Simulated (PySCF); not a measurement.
C4H10SSi3, SMILES [SiH3][SiH2][SiH2]c1cccs1 (GFN2-xTB optimised geometry):

```
18

Si     1.566     0.021     0.262
Si     0.609    -2.075     0.000
Si    -1.716    -2.075     0.000
C     -2.284    -0.286     0.000
C     -2.737     0.478    -1.033
C     -2.986     1.823    -0.686
C     -2.711     2.078     0.618
S     -2.150     0.676     1.439
H      0.887     1.009    -0.583
H      2.986     0.080    -0.095
H      1.461     0.499     1.642
H      1.083    -2.706    -1.244
H      1.087    -3.000     1.041
H     -2.356    -2.674    -1.178
H     -2.331    -2.709     1.173
H     -2.893     0.081    -2.021
H     -3.351     2.564    -1.375
H     -2.808     3.000     1.156
```

Level of theory: B3LYP/def2-SVP (PySCF).

Q: What are the frontier orbital energies and the dipole moment?

A: HOMO-2 -8.13 eV, HOMO-1 -7.07 eV, HOMO -6.58 eV, LUMO -0.84 eV, LUMO+1 -0.49 eV; dipole moment 0.82 D.

On the same geometry PBE/def2-SVP in PySCF gives HOMO-2 -7.25 eV, HOMO-1 -6.28 eV, HOMO -5.82 eV, LUMO -1.54 eV, LUMO+1 -1.18 eV; dipole moment 0.86 D.

Meta-Löwdin charges at B3LYP/def2-SVP: Si1 0.27, Si2 0.12, Si3 0.41, C4 -0.34, C5 -0.12, C6 -0.13, C7 -0.23, S8 0.25, H9 -0.08, H10 -0.09, H11 -0.08, H12 -0.08, H13 -0.08, H14 -0.09, H15 -0.09, H16 0.11, H17 0.11, H18 0.12.
